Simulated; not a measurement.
Mulliken charges of `BrB1C=C1` from PBE/def2-TZVPP (PBE0-D4/def2-TZVP geometry).

```tsv
atom	x (Å)	y (Å)	z (Å)	charge (e)
Br1	-1.270	-2.244	0.717	-0.046
B2	-0.370	-0.670	0.206	-0.150
C3	0.842	0.117	-0.013	-0.034
C4	-0.343	0.709	-0.277	-0.034
H5	1.894	0.362	-0.049	0.132
H6	-0.711	1.663	-0.630	0.132
```

By hand: the dipole of these point charges (1 e Å = 4.8032 D).

Σ q r = (0.253, 0.443, -0.144) e Å, of length 0.530 e Å = 2.55 D.

How does the dipole of the full density compare? (Best estimate.)

The calculation gave: (0.197, 0.344, -0.112) e Å, 1.98 D; the point charges give 1.29 times that, at 0° from its direction.

Point charges leave out the atoms' own dipoles, such as those of lone pairs, and Mulliken's split depends on the basis, so the two needn't agree.

Wall-clock times of runs on this molecule (6 atoms): PBE0-D4/def2-TZVPP single point, 2.6 s; PBE0-D4/def2-TZVP vibrational analysis, 82 s. They ran on 2 threads of Arm Neoverse V1. The hosts were shared with other jobs. The program was a development build.
